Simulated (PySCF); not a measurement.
An unknown is described by computed data only.

Elements present: C, F, H, O and S. Monoisotopic mass: 138.0151 u.

| Property | Result |
| --- | --- |
| 1H NMR | chemical shifts (computed TMS as zero) by class: 4.63 (1 H), 2.93 (1 H), 2.59 (1 H), 2.21 (1 H), 2.18 (1 H), 1.94 (1 H), 1.84 (1 H) ppm [GIAO PBE0/pcSseg-1] |
| Dipole | 5.35 D [wB97X-D/def2-SVPD] |
| Rotational structure | rotational constants A, B, C: 2.419, 1.823, 1.490 GHz [PBE0-D3(BJ)/def2-SVP] |
| Polarisability | 71.3 au [wB97X-D/def2-SVPD] |
| 13C NMR | chemical shifts (computed TMS as zero) by class: 102.5 (1 C), 57.7 (1 C), 31.5 (1 C), 22.3 (1 C) ppm [GIAO PBE0/pcSseg-1] |
| UV, strongest line | among the 10 lowest singlet transitions: S8 at 8.81 eV (141 nm, f = 0.105) [TDDFT wB97X-D/def2-SVPD] |
| Valence photoelectron | vertical ionisation energy: 10.38 eV [ΔSCF wB97X-D/def2-SVPD] |
| XPS | S2p3/2 173.7, C1s 291.7, C1s 291.8, C1s 291.8, C1s 293.7, O1s 537.6, O1s 537.7, F1s 693.1, S1s 2482.5 eV [ΔSCF SCAN, pcX-2 on the ionised atom, pcseg-1 elsewhere, spin-free X2C, 2p3/2 from a spin–orbit splitting computed afterwards within the 2p shell] |
| NMR, other nuclei | isotropic shieldings of nuclei other than C and H, by class: 94 (1 O), 106 (1 O), 370 (1 F), 146 (1 S) ppm [GIAO PBE0/pcSseg-1] |
| UV, first state | lowest singlet excitation: 7.59 eV (163 nm, f = 0.012) [TDDFT wB97X-D/def2-SVPD] |

Electronic properties: PySCF, gas phase, density fitting. Levels stand in brackets. One conformer (not necessarily the lowest) at the PBE0-D3(BJ)/def2-SVP geometry, without solvent, vibrations or thermal averaging. NMR values are class means; diastereotopic atoms form classes of their own.

**Question.** Which formula fits the mass and the elements?

**Answer.** C4H7FO2S (calculated 138.0151). No other formula that holds each of these elements comes within 0.0003 u with a fitting electron parity and a possible valence count.

**Question.** What is the compound? Reason from the data.

**Answer.** Numbering: `[O:1]=[S:2]1(=[O:3])[CH2:4][CH2:5][CH2:6][C@@H:7]1[F:8]`. 4 carbons fall into 4 classes; from least to most shielded: sp3 C–F carbon [C7] (102.5 ppm), ring sp3 carbon bound to sulfur [C4] (57.7 ppm), ring CH2 carbon [C6] (31.5 ppm), ring CH2 carbon [C5] (22.3 ppm). Hydrogen classes from least to most shielded: 1 H on an sp3 C–F carbon, C7 (4.63 ppm), 1 H on an sp3 carbon bound to sulfur, C4 (2.93 ppm), 1 H on an sp3 carbon bound to sulfur, C4 (2.59 ppm), 1 H on a ring CH2 carbon, C5 (2.21 ppm), 1 H on a ring CH2 carbon, C6 (2.18 ppm), 1 H on a ring CH2 carbon, C5 (1.94 ppm), 1 H on a ring CH2 carbon, C6 (1.84 ppm). The other shieldings belong to: 94 ppm, sulfonyl oxygen [O3]; 106 ppm, sulfonyl oxygen [O1]; 370 ppm, alkyl fluorine [F8]; 146 ppm, sulfonyl sulfur [S2]. The core levels belong to: S2p3/2 173.7 eV, sulfonyl sulfur [S2]; C1s 291.7 eV, sp3 carbon bound to sulfur [C4]; C1s 291.8 eV, ring CH2 carbon [C5]; C1s 291.8 eV, ring CH2 carbon [C6]; C1s 293.7 eV, sp3 C–F carbon [C7]; O1s 537.6 eV, sulfonyl oxygen [O1]; O1s 537.7 eV, sulfonyl oxygen [O3]; F1s 693.1 eV, alkyl fluorine [F8]; S1s 2482.5 eV, sulfonyl sulfur [S2]. The first electron is taken from the HOMO, whose largest Löwdin shares are 0.23 on each of 2 atoms of one kind (sulfonyl oxygen), 0.14 on the sp3 C–F carbon and 0.12 on the sulfonyl sulfur. The optimised geometry has point group C1 and is an asymmetric top. Structure: `C1CCS([C@H]1F)(=O)=O`. The assignments are read from this structure; whether some other isomer fits the data as well wasn't checked. The mirror image fits equally.

Cost: 4 timed runs behind this (inputs of 15 atoms) took 24 s to 3.2 min of wall time each, on one thread (processor not recorded). Of these: PBE0/pcSseg-1 NMR shielding, 24 s; PBE0-D3(BJ)/def2-SVP geometry optimisation, 81 s; TDDFT wB97X-D/def2-SVPD, 3.2 min. Each time covers all that its run computed.
